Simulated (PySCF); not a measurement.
Someone meant to run PBE/6-31G (PySCF) on C4H5 (SMILES [CH]=C1CC1), doublet, at a GFN2-xTB geometry.

Input for PySCF:
```python
from pyscf import gto, scf, dft

mol = gto.M(
    atom='''
C    -0.004161    0.006410    0.418625
C    -0.002093   -0.803829   -0.823336
C     0.018426    0.691366   -0.931558
C    -0.016515    0.039816    1.679741
H    -0.913340   -1.326673   -1.078227
H     0.900249   -1.350230   -1.059838
H     0.937302    1.183945   -1.212994
H    -0.881453    1.207569   -1.231435
H    -0.016700    0.682813    2.521659
''',
    basis='6-31g',
    charge=0,
    spin=1,
    verbose=3,
)

mf = dft.UKS(mol)
mf.xc = 'pbe,lyp'
mf.kernel()
```

It wrote (shortened):

```
converged SCF energy = -155.028515936661  <S^2> = 0.75560514  2S+1 = 2.0055973
```

Problem. Find the mistake and give the fix.

Solution. The correlation part of another functional was typed. The run ends without an error, but with the wrong result: -155.02852 Eh against -155.02869 Eh for the correct input (0.108 kcal/mol). Signs: functional in use pbe,lyp in place of pbe. Mend: 'pbe'.
```diff
 mf = dft.UKS(mol)
-mf.xc = 'pbe,lyp'
+mf.xc = 'pbe'
 mf.kernel()
```
